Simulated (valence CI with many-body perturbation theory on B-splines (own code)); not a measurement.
# Ts86+: electric-dipole lines

Computed by configuration interaction combined with many-body perturbation theory (CI+MBPT): three valence electrons over a frozen Dirac-Fock core [Ar] 3d10, a basis of 11 s, 11 p, 10 d, 8 f, 5 g, 2 h functions for each j, with the one-electron correlation potential Σ1 (screened to all orders), the two-electron term Σ2, the three-electron term Σ3, Breit, model QED; selected single and double excitations, second order for the rest, scaled by the run's own slope (own B-spline code, finite nucleus).

No measured spectrum was set against this ion. As an estimate, large intervals hold to a few tenths of a per cent, small ones and those within an open d or f shell to about a per cent. The list stops below the first excitations out of the core. The start configuration was taken from a lighter ion of the sequence.

Lines 1 to 50 of 523 in falling wavelength, among levels below 254.23 Ry, chosen from the strongest by gf and those to the six lowest levels. Wavelengths and rates use the calculated energies. Electric multipoles are in the length gauge, E1 and E2 with the static RPA response of the core. Weak lines are less certain than strong ones. Lines between different terms over intervals too small for the method are left out, as are lines whose strength nearly cancels. The highest levels of a list are the least certain.

Levels are named by their leading jj configuration (3d3/2^4 stands for four electrons in 3d with j = 3/2), which in mixed levels can hold well under half, so a name can repeat and another be missing. Letters in brackets count levels of one name in rising energy.

| λ vac (Å) | Upper | Lower | A (s⁻¹) | S (a.u.) |
| --- | --- | --- | --- | --- |
| 1035 | (4s 4p1/2 4d3/2) J=3/2 [b] | (4s^2 4d5/2) J=5/2 | 8.74e+04 | 1.91e-04 |
| 493.1 | (4p1/2 4p3/2 4d3/2) J=3/2 [b] | (4s 4p3/2 4d5/2) J=3/2 [a] | 3.38e+05 | 7.99e-05 |
| 434.6 | (4p1/2 4p3/2 4d3/2) J=1/2 [b] | (4s 4p3/2 4d5/2) J=3/2 [a] | 7.10e+05 | 5.75e-05 |
| 416.9 | (4p1/2 4p3/2 4d3/2) J=5/2 [b] | (4s 4p3/2 4d5/2) J=7/2 [a] | 8.21e+05 | 1.76e-04 |
| 333.9 | (4p1/2 4p3/2 4d3/2) J=3/2 [b] | (4s 4p3/2 4d5/2) J=5/2 [a] | 6.67e+05 | 4.91e-05 |
| 155.6 | (4s 4d3/2^2) J=3/2 | (4s 4p3/2 4d5/2) J=1/2 | 3.79e+06 | 2.82e-05 |
| 143.8 | (4s 4d3/2^2) J=5/2 | (4s 4p3/2 4d5/2) J=3/2 [b] | 5.45e+06 | 4.79e-05 |
| 121.3 | (4s 4d3/2^2) J=5/2 | (4s 4p3/2 4d5/2) J=7/2 [b] | 6.90e+06 | 3.64e-05 |
| 103.0 | (4s 4p1/2 4f5/2) J=5/2 [a] | (4s^2 4f7/2) J=7/2 | 1.35e+07 | 4.36e-05 |
| 102.9 | (4p1/2^2 4d5/2) J=5/2 | (4s^2 4f5/2) J=5/2 | 5.30e+06 | 1.71e-05 |
| 101.7 | (4p1/2^2 4p3/2) J=3/2 | (4s^2 4d3/2) J=3/2 | 4.28e+07 | 8.87e-05 |
| 91.29 | (4s 4p1/2 4f5/2) J=7/2 | (4s^2 4f7/2) J=7/2 | 1.16e+07 | 3.47e-05 |
| 85.42 | (4s 4p1/2 4f5/2) J=5/2 [b] | (4s^2 4f7/2) J=7/2 | 2.34e+08 | 4.31e-04 |
| 81.25 | (4p1/2^2 4f5/2) J=5/2 | (4s 4p1/2 4f7/2) J=5/2 | 1.47e+07 | 2.33e-05 |
| 79.71 | (4p1/2^2 4f5/2) J=5/2 | (4s 4p1/2 4f7/2) J=7/2 [b] | 2.56e+08 | 3.84e-04 |
| 70.58 | (4p1/2^2 4f5/2) J=5/2 | (4s 4p1/2 4f7/2) J=7/2 [a] | 1.35e+08 | 1.40e-04 |
| 70.48 | (4s 4p1/2 4d3/2) J=3/2 [a] | (4s^2 4d3/2) J=3/2 | 5.71e+09 | 3.95e-03 |
| 69.80 | (4p1/2 4p3/2 4d3/2) J=5/2 [a] | (4s 4p3/2 4d3/2) J=5/2 [b] | 5.91e+08 | 5.95e-04 |
| 69.48 | (4p1/2 4p3/2 4d3/2) J=3/2 [a] | (4s 4p3/2 4d3/2) J=1/2 [b] | 6.59e+09 | 4.37e-03 |
| 69.17 | (4p1/2 4p3/2 4d3/2) J=1/2 [a] | (4s 4p3/2 4d3/2) J=1/2 [b] | 5.15e+09 | 1.68e-03 |
| 68.04 | (4p1/2 4p3/2 4d3/2) J=3/2 [a] | (4s 4p3/2 4d3/2) J=5/2 [b] | 3.15e+09 | 1.96e-03 |
| 67.64 | (4p1/2 4p3/2 4d3/2) J=5/2 [a] | (4s 4p3/2 4d3/2) J=3/2 [b] | 1.21e+10 | 1.11e-02 |
| 65.99 | (4p1/2 4p3/2 4d3/2) J=3/2 [a] | (4s 4p3/2 4d3/2) J=3/2 [b] | 1.31e+09 | 7.42e-04 |
| 65.72 | (4p1/2 4p3/2 4d3/2) J=1/2 [a] | (4s 4p3/2 4d3/2) J=3/2 [b] | 8.57e+09 | 2.40e-03 |
| 65.26 | (4p1/2 4p3/2 4d3/2) J=7/2 | (4s 4p3/2 4d3/2) J=5/2 [b] | 2.44e+10 | 2.68e-02 |
| 64.97 | (4s 4p1/2 4f5/2) J=5/2 [a] | (4s^2 4f5/2) J=5/2 | 5.80e+09 | 4.71e-03 |
| 64.37 | (4s 4p1/2 4p3/2) J=3/2 [a] | (4s^2 4p3/2) J=3/2 | 7.80e+09 | 4.11e-03 |
| 64.12 | (4s 4p1/2 4d3/2) J=5/2 | (4s^2 4d3/2) J=3/2 | 4.27e+10 | 3.33e-02 |
| 63.85 | (4s 4p1/2 4d5/2) J=5/2 [a] | (4s^2 4d5/2) J=5/2 | 5.73e+09 | 4.42e-03 |
| 63.62 | (4s 4p1/2 4f7/2) J=7/2 [a] | (4s^2 4f7/2) J=7/2 | 3.47e+09 | 3.53e-03 |
| 60.94 | (4p1/2 4p3/2^2) J=3/2 | (4s 4p3/2^2) J=3/2 | 1.32e+10 | 5.91e-03 |
| 60.31 | (4p1/2 4p3/2 4d3/2) J=5/2 [a] | (4s 4p3/2 4d3/2) J=7/2 | 4.32e+09 | 2.81e-03 |
| 60.26 | (4p1/2^2 4d3/2) J=3/2 | (4s 4p1/2 4d3/2) J=3/2 [b] | 4.01e+10 | 1.73e-02 |
| 60.13 | (4p1/2 4p3/2^2) J=5/2 | (4s 4p3/2^2) J=3/2 | 3.77e+10 | 2.43e-02 |
| 60.12 | (4s 4p1/2 4f5/2) J=7/2 | (4s^2 4f5/2) J=5/2 | 6.22e+10 | 5.34e-02 |
| 59.56 | (4p1/2 4p3/2^2) J=3/2 | (4s 4p3/2^2) J=1/2 | 1.89e+08 | 7.90e-05 |
| 59.39 | (4s 4p1/2 4d5/2) J=7/2 | (4s^2 4d5/2) J=5/2 | 5.73e+10 | 4.74e-02 |
| 59.07 | (4s 4p1/2 4p3/2) J=5/2 | (4s^2 4p3/2) J=3/2 | 5.26e+10 | 3.21e-02 |
| 58.95 | (4s 4p1/2 4f7/2) J=9/2 | (4s^2 4f7/2) J=7/2 | 7.75e+10 | 7.84e-02 |
| 58.77 | (4p1/2^2 4d3/2) J=3/2 | (4s 4p1/2 4d3/2) J=1/2 | 3.68e+10 | 1.47e-02 |
| 58.76 | (4p1/2 4p3/2 4d3/2) J=3/2 [b] | (4s 4p3/2 4d3/2) J=1/2 [b] | 8.40e+09 | 3.36e-03 |
| 58.14 | (4p1/2 4p3/2 4d3/2) J=5/2 [a] | (4s 4p3/2 4d3/2) J=5/2 [a] | 3.79e+10 | 2.20e-02 |
| 57.83 | (4p1/2 4p3/2 4d3/2) J=1/2 [b] | (4s 4p3/2 4d3/2) J=1/2 [b] | 3.09e+10 | 5.91e-03 |
| 57.76 | (4p1/2 4p3/2 4d3/2) J=5/2 [a] | (4s 4p3/2 4d3/2) J=3/2 [a] | 2.58e+10 | 1.47e-02 |
| 57.72 | (4p1/2 4p3/2 4d3/2) J=3/2 [b] | (4s 4p3/2 4d3/2) J=5/2 [b] | 9.65e+09 | 3.67e-03 |
| 57.66 | (4s 4p1/2 4f7/2) J=7/2 [b] | (4s^2 4f7/2) J=7/2 | 5.93e+10 | 4.49e-02 |
| 57.52 | (4s 4p1/2 4f5/2) J=5/2 [b] | (4s^2 4f5/2) J=5/2 | 5.80e+10 | 3.27e-02 |
| 57.37 | (4s 4p1/2 4f5/2) J=3/2 | (4s^2 4f5/2) J=5/2 | 7.36e+10 | 2.74e-02 |
| 57.33 | (4p1/2 4p3/2 4d3/2) J=5/2 [b] | (4s 4p3/2 4d3/2) J=5/2 [b] | 2.72e+10 | 1.52e-02 |
| 56.92 | (4p1/2^2 4p3/2) J=3/2 | (4s 4p1/2 4p3/2) J=1/2 | 3.23e+10 | 1.17e-02 |

Timing: the calculation behind this took 67 s (wall time) on one thread of Arm Neoverse V1. The host was shared with other jobs, which can slow a run.
